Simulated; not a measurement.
Consider the ligand exchange at a B–C bond: `NCBCl` + NH₃ → `NBCl` + CH₃NH₂.

Computed with an electronic-structure code on PBE0-D4/def2-TZVP structures; ΔE is electronic, products minus reactants. CCSD(T)/CBS is the MP2 limit (def2-TZVPP, def2-QZVPP) plus CCSD(T) − MP2 in def2-TZVPP, frozen cores. This one scheme is used for every species. DFT in def2-TZVPP. B3LYP here is the variant with VWN-RPA as its local correlation; programs differ in this. One conformer a species, not always the lowest.

`NCBCl`:

Cartesian coordinates in Å:
```
N -0.674 -1.157 0.159
C 0.367 -0.178 0.362
B 0.460 0.993 -0.648
Cl -0.816 1.314 -1.799
H -1.535 -0.725 -0.149
H -0.867 -1.686 0.998
H 0.327 0.355 1.337
H 1.353 -0.665 0.379
H 1.383 1.749 -0.638
```

NH₃:

Cartesian coordinates in Å:
```
N 0.108 -0.169 0.198
H -0.887 -0.031 0.324
H 0.539 0.747 0.211
H 0.240 -0.546 -0.733
```

`NBCl`:

```xyz
6

N    -0.059   -0.357   -0.674
B    -0.025    0.167    0.605
Cl    0.723    1.744    0.886
H    -0.474   -1.250   -0.875
H     0.325    0.117   -1.474
H    -0.489   -0.421    1.531
```

CH₃NH₂:

```xyz
7

C     0.181    0.348    0.411
N    -0.575   -0.424   -0.560
H     1.267    0.177    0.407
H    -0.188    0.127    1.415
H     0.011    1.413    0.237
H    -0.440   -1.416   -0.410
H    -0.256   -0.226   -1.500
```

```json
{"level": "revPBE-D4", "ΔE (kcal/mol)": "-29.7"}
{"level": "BLYP-D4", "ΔE (kcal/mol)": "-31.1"}
{"level": "PBE", "ΔE (kcal/mol)": "-30.8"}
{"level": "PBE0", "ΔE (kcal/mol)": "-31.2"}
{"level": "B3LYP", "ΔE (kcal/mol)": "-32.6"}
{"level": "r2SCAN0", "ΔE (kcal/mol)": "-31.4"}
{"level": "HF/def2-SVP", "ΔE (kcal/mol)": "-35.6"}
{"level": "CCSD(T)/def2-SVP", "ΔE (kcal/mol)": "-34.8"}
```

(1) What does CCSD(T)/CBS give? (An estimate is asked.)

Largest T1 diagnostic among the species: 0.011.

## Answers

(1) The program gave: -30.4 kcal/mol. The listed levels differ from it by 0.7, -0.7, -0.4, -0.8, -2.2, -1.0, -5.2, -4.4 kcal/mol.

Leaving LDA and LC-ωPBE aside and taking each functional with its dispersion term where it has one, the values, not all of them listed here, spread over 2.5 kcal/mol, from B2PLYP to revPBE-D4. In def2-TZVPP, CCSD(T) changes the Hartree–Fock value by +2.5 kcal/mol (the triples alone add +0.3 kcal/mol) and MP2 changes it by +2.3 kcal/mol. At CCSD(T), def2-SVP lies −4.4 kcal/mol from the extrapolated value and def2-TZVPP −0.5 kcal/mol.

CCSD(T)/CBS has its own doubt, a few kJ/mol and more with outer-core shells, so smaller differences from it don't rank the levels.

Wall times of runs on species here (4 to 9 atoms): revPBE-D4/def2-TZVPP single point (4 runs), 0.56 to 2.5 s each; CCSD(T)/def2-SVP single point (4 runs), 0.51 to 2.5 s each; PBE-D4/def2-TZVPP single point (4 runs), 1.1 to 2.8 s each; CCSD(T)/def2-QZVPP single point, 10 s; MP2/def2-QZVPP single point (3 runs), 4.9 to 16 s each; PBE0-D4/def2-TZVP vibrational analysis (4 runs), 7.5 s to 1.7 min each. They ran on 2 threads of AMD EPYC 7R13 or Arm Neoverse V2 (where recorded). Some hosts were shared, and the program was a development build.
